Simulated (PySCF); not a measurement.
Geometry:
```
atom   x (Å)   y (Å)   z (Å)
 Ti1   0.044   0.273   0.401
  C2   2.054  -0.038   0.060
  C3  -0.656  -1.419   1.349
  C4  -0.177   1.866   1.688
  N5  -0.865   0.523  -1.220
 Si6  -0.851  -0.626  -2.532
  H7   2.230  -1.048  -0.348
  H8   2.580   0.053   1.028
  H9   2.460   0.709  -0.642
 H10  -0.566  -2.315   0.713
 H11  -1.715  -1.281   1.627
 H12  -0.060  -1.570   2.268
 H13   0.273   1.606   2.662
 H14   0.336   2.756   1.285
 H15  -1.244   2.102   1.843
 H16  -1.418   1.370  -1.363
 H17  -0.261  -0.059  -3.786
 H18  -0.008  -1.775  -2.083
 H19  -2.220  -1.132  -2.864
```

Geometry: PBE0-D3(BJ)/def2-SVP; GIAO shifts from PySCF, gas phase, non-relativistic, averaged over equivalent atoms.

At PBE/pcSseg-1 (pcSseg-2 on Ti) (230 basis functions, 2.8 min wall time on 1 thread of an Intel Xeon, shared host):
```json
{"atoms": "Ti1", "δ (ppm)": "920.8"}
{"atoms": "C2/C3/C4", "δ (ppm)": "59.1"}
{"atoms": "N5", "δ (ppm)": "215.8"}
{"atoms": "Si6", "δ (ppm)": "-66.9"}
{"atoms": "H16", "δ (ppm)": "6.71"}
{"atoms": "H17/H18/H19", "δ (ppm)": "5.22"}
{"atoms": "H7/H8/H9/H10/H11/H12/H13/H14/H15", "δ (ppm)": "1.67"}
```

Chemical shifts δ = σref − σ; 49Ti (σ = -987.14 ppm) vs TiCl4; TMS for 13C (σ = 180.03 ppm), 29Si (σ = 334.61 ppm), 1H (σ = 31.20 ppm); 15N (σ = 265.06 ppm) against NH3, all at this level.

Question: Predict the values at PBE0/pcSseg-1 (pcSseg-2 on Ti) on the same geometry.

Answer: 
| atoms | δ at PBE0/pcSseg-1 (pcSseg-2 on Ti) | change |
| --- | --- | --- |
| Ti1 | 883.9 | -36.9 |
| C2/C3/C4 | 60.8 | +1.7 |
| N5 | 211.1 | -4.7 |
| Si6 | -63.5 | +3.4 |
| H16 | 6.61 | -0.10 |
| H17/H18/H19 | 5.01 | -0.21 |
| H7/H8/H9/H10/H11/H12/H13/H14/H15 | 1.52 | -0.15 |

Scale: 49Ti (σref -940.31) vs TiCl4; 13C (σref 184.41), 29Si (σref 351.99), 1H (σref 31.27) against TMS; 15N (σref 265.67) against NH3 (reference shieldings calculated alike).

The largest change is at Ti1 (Ti bonded to 3 C, N). Cost: 230 basis functions, 3.2 min wall time on 1 thread of an Intel Xeon, shared host.

Experimental scales use liquid or dissolved standards, which lie at an offset from isolated NH3 (liquid NH3: subtract about 20 ppm). Unscaled 15N shifts of sp2 nitrogen come out 20 to 40 ppm too high even then.
